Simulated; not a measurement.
Exchange energies: the exact (Fock) value of the Kohn-Sham orbitals and density-functional approximations, in hartree. Species: Tc+ [Kr] 4d5 5s1; N4+ [He] 2s1; Rg [Rn] 5f14 6d10 7s1; Cr [Ar] 3d5 4s1; Mg+ [Ne] 3s1. Calculated with a radial shooting solver on a logarithmic mesh with Libxc functionals: non-relativistic Kohn-Sham, exchange-only B88, spin-polarised, spherical densities, point nucleus. Every spin shell is full or empty, so the densities are truly spherical. Functionals are evaluated on that one density, not self-consistently.

functional       Tc+       N4+        Rg        Cr       Mg+
exact       -124.172  -4.66670  -586.847  -47.5849  -15.8112
LDA          -117.77   -4.0466   -567.52   -44.535   -14.458
PBE          -123.66   -4.6059   -584.79   -47.514   -15.744
PBEsol       -121.22   -4.4056   -577.49   -46.306   -15.239
revPBE       -123.86   -4.6672   -585.16   -47.649   -15.825
RPBE         -123.93   -4.6805   -585.31   -47.698   -15.852
PW91         -124.19   -4.6205   -586.90   -47.722   -15.808
PW86         -124.07   -4.6864   -583.81   -47.885   -15.932
OPTX         -125.51   -4.6588   -600.01   -47.919   -15.822
AM05         -118.25   -4.1824   -568.36   -44.861   -14.651
G96          -124.61   -4.6610   -589.51   -47.840   -15.844
EV93         -123.95   -4.8688   -583.25   -47.981   -16.103
APBE         -124.63   -4.6786   -587.76   -47.989   -15.937
revTPSS      -123.10   -4.6776   -581.59   -47.422   -15.785
SCAN         -124.45   -4.6606   -586.52   -47.836   -15.871
MS2          -123.54   -4.6859   -582.71   -47.641   -15.864

Timing: 5 timed runs behind this took 0.08 to 0.4 s of wall time each (median 0.18 s), on one thread (processor not recorded).
